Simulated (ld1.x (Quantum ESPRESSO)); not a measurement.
Pseudopotential generation for hafnium (Hf): TM, PBE, scalar-relativistic.

ld1.x (Quantum ESPRESSO) 7.5 input, shortened:

```
&input
   title='Hf', zed=72., rel=1, dft='PBE', iswitch=3,
   config='[Xe] 4f14 5d3 6s1 6p0'
 /
 &inputp
   pseudotype=2, tm=.true., lloc=0,
   nlcc=.false.
 /
4
5P  2  1   6.00   0.00  1.25  1.25  0.0
5D  3  2   3.00   0.00  0.65  0.65  0.0
4F  4  3  14.00   0.00  0.50  0.50  0.0
5S  1  0   2.00   0.00  1.10  1.10  0.0
 &test
   configts(1)='4f14 5s2 5p6 5d3 6s1 6p0'
 /
```

Occupied shells without a wave of their own: 6s. They enter only through the test configuration that unscreens the potential.

All-electron outer shells of the reference configuration (PBE, scalar-relativistic, ld1.x):

```
shell  level (eV)  outermost node (bohr)  outermost maximum (bohr)
   4p     -377.73                   0.25                      0.46
   4d     -205.31                   0.23                      0.47
   5s      -65.63                   0.55                      1.01
   5p      -34.30                   0.60                      1.16
   4f      -15.47                      –                      0.45
   6s       -4.74                   1.37                      2.96
   5d       -1.99                   0.67                      1.73
   6p       -1.28                   1.67                      4.26
```

Question: Is a potential produced?

Answer: No. ld1.x (Quantum ESPRESSO) 7.5 stopped with "run_pseudo: Errors in PS-KS equation": the pseudo-atom solver did not find the valence states with the expected number of nodes, which is the usual sign of a ghost state. The 5d radius of 0.65 bohr lies inside the outermost node of the all-electron wave at 0.67 bohr. Before that it printed "Warning: n=3, l=2 expected 0 nodes, found 3".

The run behind this lasted 2.1 s of wall time on one thread (processor not recorded).
